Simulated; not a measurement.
Species: Mt. Configuration: [Rn] 5f14 6d6.5 7s2 7p0.5 (fractional occupations, a model configuration). Calculated with a radial shooting solver on a logarithmic mesh with Libxc functionals: Dirac Kohn-Sham, PBE, spin-unpolarised, spherical densities, finite nucleus; open shells are shared between the two j in proportion to 2j + 1; Fermi nuclear charge, rms radius 6.02 fm (estimated from 0.836 A^(1/3) + 0.57 fm).

Unscreened Slater integrals over Kohn-Sham orbitals (eV). Large and small components are both included.

| integral | value |
|---|---|
| F0(7p3/2,7p3/2) | 4.8741 |
| F2(7p3/2,7p3/2) | 2.4896 |
| F0(7p3/2,7p1/2) | 5.6582 |
| G2(7p3/2,7p1/2) | 2.4427 |
| F0(7p3/2,6d5/2) | 6.2459 |
| F2(7p3/2,6d5/2) | 1.8285 |
| G1(7p3/2,6d5/2) | 0.97396 |
| G3(7p3/2,6d5/2) | 0.70721 |
| F0(7p3/2,6d3/2) | 6.2978 |
| F2(7p3/2,6d3/2) | 1.6730 |
| G1(7p3/2,6d3/2) | 0.71325 |
| G3(7p3/2,6d3/2) | 0.55135 |
| F0(7p1/2,7p1/2) | 7.0730 |
| F0(7p1/2,6d5/2) | 8.4980 |
| G3(7p1/2,6d5/2) | 1.9652 |
| F0(7p1/2,6d3/2) | 8.6369 |
| G1(7p1/2,6d3/2) | 2.4339 |
| F0(6d5/2,6d5/2) | 12.262 |
| F2(6d5/2,6d5/2) | 6.3647 |
| F4(6d5/2,6d5/2) | 4.2004 |
| F0(6d5/2,6d3/2) | 12.761 |
| F2(6d5/2,6d3/2) | 6.6225 |
| G2(6d5/2,6d3/2) | 6.5869 |
| G4(6d5/2,6d3/2) | 4.3606 |
| F0(6d3/2,6d3/2) | 13.329 |
| F2(6d3/2,6d3/2) | 6.9757 |

The calculation behind this took 0.24 s (wall time) on one thread (processor not recorded).
